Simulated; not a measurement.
C₇H₇O, charge -1, singlet, geometry from GFN2-xTB (a state made from the parent by changing its charge) (a gas-phase anion, which may not be bound at this level); BLYP/6-31G.

The input:
Input:
```yaml
crystal:
  periodic: [false, false, false]
  atoms:
    - {symbol: C, position_ang: [-2.80440527, -0.31983126, -0.10487125]}
    - {symbol: C, position_ang: [-1.31030712, -0.14421460, -0.03903161]}
    - {symbol: C, position_ang: [-0.45842550, -1.24544328, 0.02167452]}
    - {symbol: C, position_ang: [0.90566386, -1.10456067, 0.06658548]}
    - {symbol: C, position_ang: [1.54906595, 0.17461857, 0.05274247]}
    - {symbol: O, position_ang: [2.80199305, 0.31401844, 0.09373218]}
    - {symbol: C, position_ang: [0.64213935, 1.27991363, -0.01033464]}
    - {symbol: C, position_ang: [-0.72041835, 1.11651886, -0.05453417]}
    - {symbol: H, position_ang: [-3.14599719, -1.06490403, 0.61780869]}
    - {symbol: H, position_ang: [-3.12362154, -0.65598717, -1.09763053]}
    - {symbol: H, position_ang: [-3.31364917, 0.62097561, 0.10767569]}
    - {symbol: H, position_ang: [-0.89468189, -2.24362121, 0.03570709]}
    - {symbol: H, position_ang: [1.53818816, -1.98539958, 0.11611069]}
    - {symbol: H, position_ang: [1.06624796, 2.27906348, -0.02166704]}
    - {symbol: H, position_ang: [-1.36230838, 1.99571769, -0.10124677]}
basis:
  gaussian:
    orbitals: 6-31G
    point_charges:
      - {charge: 0.5, position_ang: [2.4136, 1.6826, -5.4042]}
hamiltonian:
  xc: blyp
total_charge: -1
```

**Question.** Predict the main parts of the log of this run.

**Answer.** 
```
Functional definition: BLYP
1188 factors; integrals over basis functions are off by at most 2.4e-4 eV
mean field evaluation 1: about -9406.4406 eV, gradient 6.1e1 eV
mean field evaluation 2: about -9319.4443 eV, gradient 1.5e2 eV
mean field evaluation 4: about -9414.4538 eV, gradient 2.0e1 eV
mean field evaluation 8: about -9415.5282 eV, gradient 9.0e-1 eV
mean field evaluation 16: about -9415.4999 eV, gradient 9.5e-4 eV
mean field -9415.49985655 eV, -346.0132376731 hartree, gradient 1.3e-5 eV, S^2 0.000000; 0 other end points of the search recorded, 0 dependent functions left out
reference -9415.50018859 eV, -346.0132498754 hartree; 29, 29 occupied and 57, 57 virtual orbitals, 1188 factors
Total energy: -9415.50018859 eV, -346.0132498754 hartree
```
